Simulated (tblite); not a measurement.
C10H14.
Atom-mapped SMILES: `[CH3:1][CH:2]([CH3:3])[C:4]1=[CH:5][CH:6]=[CH:7][CH2:8][CH:9]=[CH:10]1` (hydrogens: H11, H12, H13 on C1; H14 on C2; H15, H16, H17 on C3; H18 on C5; H19 on C6; H20 on C7; H21, H22 on C8; H23 on C9; H24 on C10)

A start from a force field or distance geometry was refined with GFN2-xTB geometry optimisation, gas phase in tblite. Values at the start:

```json
{"coordinate": "C1–C2", "start": "1.535 Å"}
{"coordinate": "C1–H11", "start": "1.107 Å"}
{"coordinate": "C2–C4", "start": "1.536 Å"}
{"coordinate": "C2–H14", "start": "1.089 Å"}
{"coordinate": "C4=C5", "start": "1.333 Å"}
{"coordinate": "C4–C10", "start": "1.469 Å"}
{"coordinate": "C5–C6", "start": "1.440 Å"}
{"coordinate": "C5–H18", "start": "1.093 Å"}
{"coordinate": "C6=C7", "start": "1.341 Å"}
{"coordinate": "C6–H19", "start": "1.090 Å"}
{"coordinate": "C7–C8", "start": "1.500 Å"}
{"coordinate": "C7–H20", "start": "1.091 Å"}
{"coordinate": "C8–C9", "start": "1.498 Å"}
{"coordinate": "C9=C10", "start": "1.350 Å"}
{"coordinate": "C9–H23", "start": "1.092 Å"}
{"coordinate": "C10–H24", "start": "1.087 Å"}
{"coordinate": "C1–C2–C4", "start": "112.0°"}
{"coordinate": "C4–C5–C6", "start": "129.2°"}
{"coordinate": "C4–C10–C9", "start": "126.4°"}
{"coordinate": "C5–C4–C10", "start": "124.1°"}
{"coordinate": "C5–C6–C7", "start": "126.3°"}
{"coordinate": "C6–C7–C8", "start": "127.1°"}
{"coordinate": "C7–C8–C9", "start": "115.4°"}
{"coordinate": "C8–C9–C10", "start": "128.0°"}
{"coordinate": "C5–C6–C7–C8", "start": "-4°"}
{"coordinate": "C6–C7–C8–C9", "start": "-41°"}
{"coordinate": "C7–C8–C9–C10", "start": "42°"}
{"coordinate": "C8–C9–C10–C4", "start": "4°"}
```

Question: How do these coordinates change at the GFN2-xTB level?

Answer: 
```json
{"coordinate": "C4–C10", "GFN2-xTB (Å or °)": "1.443", "change": "-0.026"}
{"coordinate": "C2–C4", "GFN2-xTB (Å or °)": "1.513", "change": "-0.023"}
{"coordinate": "C4=C5", "GFN2-xTB (Å or °)": "1.353", "change": "+0.020"}
{"coordinate": "C1–H11", "GFN2-xTB (Å or °)": "1.088", "change": "-0.019"}
{"coordinate": "C9=C10", "GFN2-xTB (Å or °)": "1.336", "change": "-0.014"}
{"coordinate": "C9–H23", "GFN2-xTB (Å or °)": "1.081", "change": "-0.011"}
{"coordinate": "C7–H20", "GFN2-xTB (Å or °)": "1.081", "change": "-0.010"}
{"coordinate": "C5–H18", "GFN2-xTB (Å or °)": "1.084", "change": "-0.009"}
{"coordinate": "C2–H14", "GFN2-xTB (Å or °)": "1.096", "change": "+0.007"}
{"coordinate": "C6–H19", "GFN2-xTB (Å or °)": "1.083", "change": "-0.007"}
{"coordinate": "C1–C2", "GFN2-xTB (Å or °)": "1.529", "change": "-0.006"}
{"coordinate": "C10–H24", "GFN2-xTB (Å or °)": "1.082", "change": "-0.005"}
{"coordinate": "C6=C7", "GFN2-xTB (Å or °)": "1.337", "change": "-0.004"}
{"coordinate": "C7–C8", "GFN2-xTB (Å or °)": "1.496", "change": "-0.004"}
{"coordinate": "C5–C6", "GFN2-xTB (Å or °)": "1.436", "change": "-0.004"}
{"coordinate": "C8–C9", "GFN2-xTB (Å or °)": "1.495", "change": "-0.003"}
{"coordinate": "C7–C8–C9", "GFN2-xTB (Å or °)": "103.8", "change": "-11.6"}
{"coordinate": "C8–C9–C10", "GFN2-xTB (Å or °)": "121.4", "change": "-6.6"}
{"coordinate": "C6–C7–C8", "GFN2-xTB (Å or °)": "120.8", "change": "-6.3"}
{"coordinate": "C4–C5–C6", "GFN2-xTB (Å or °)": "125.6", "change": "-3.6"}
{"coordinate": "C1–C2–C4", "GFN2-xTB (Å or °)": "110.3", "change": "-1.7"}
{"coordinate": "C5–C4–C10", "GFN2-xTB (Å or °)": "122.4", "change": "-1.7"}
{"coordinate": "C5–C6–C7", "GFN2-xTB (Å or °)": "124.7", "change": "-1.6"}
{"coordinate": "C4–C10–C9", "GFN2-xTB (Å or °)": "125.1", "change": "-1.3"}
{"coordinate": "C6–C7–C8–C9", "GFN2-xTB (Å or °)": "-70", "change": "-29"}
{"coordinate": "C7–C8–C9–C10", "GFN2-xTB (Å or °)": "71", "change": "+29"}
{"coordinate": "C5–C6–C7–C8", "GFN2-xTB (Å or °)": "6", "change": "+10"}
{"coordinate": "C8–C9–C10–C4", "GFN2-xTB (Å or °)": "-7", "change": "-11"}
```

The energy falls by 0.269 eV over 104 L-BFGS steps, the largest force on an atom goes from 1.26 to 0.009 eV/Å, and the atoms move by 0.280 Å rms after alignment. The bond that changes most is C4–C10 (fully substituted alkene carbon to alkene CH carbon), which shortens by 0.026 Å. Bonds longer at the end by more than 0.005 Å: 3 of 24; shorter: 14. Among the dihedrals that turn most is H22–C8–C9–C10, from -84° to -46°. Rotational constants go from 2499, 880.5, 764.5 to 2572, 923.0, 808.4 MHz.

Its GFN2-xTB frequencies are all real (lowest 45 cm⁻¹). One conformer, not necessarily the lowest. 2 starts were optimised and ended at 0.00 and 0.52 kcal/mol (GFN2-xTB); the lowest of these is shown.

These are computed values.
